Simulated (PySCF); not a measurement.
Ga(H)2(Cl)(NH3) (ClGaH5N), SMILES N.[Cl][GaH2] (of its parts, which are bonded in the computed structure), neutral, multiplicity 1. Coordinates come from a PBE0-D3(BJ)/def2-SVP optimisation.

Calculation: PBE0-D3(BJ)/def2-SVP (PySCF 2.14.0).

Harmonic wavenumbers (cm⁻¹): 86, 145, 346, 382, 395, 511, 590, 673, 713, 753, 1184, 1610, 1628, 1974, 1978, 3485, 3614, 3642. Rotational constants (GHz): 7.435, 3.503, 2.507; symmetry number 1.

Problem. Work out the zero-point energy and the ideal-gas rigid-rotor harmonic-oscillator thermochemistry at 298.15 K and 1 atm.

Solution. ZPE = ½ Σ hcν = ½ × 23709 cm⁻¹ = 141.81 kJ/mol. H − E(el) = 160.00 kJ/mol. Entropy in J/(mol K): translation 168.88, rotation 108.79, vibration 49.01, total 326.69. G − E(el) = 62.60 kJ/mol. Cp = 89.64 J/(mol K). Modes under 150 cm⁻¹ make the vibrational entropy uncertain.
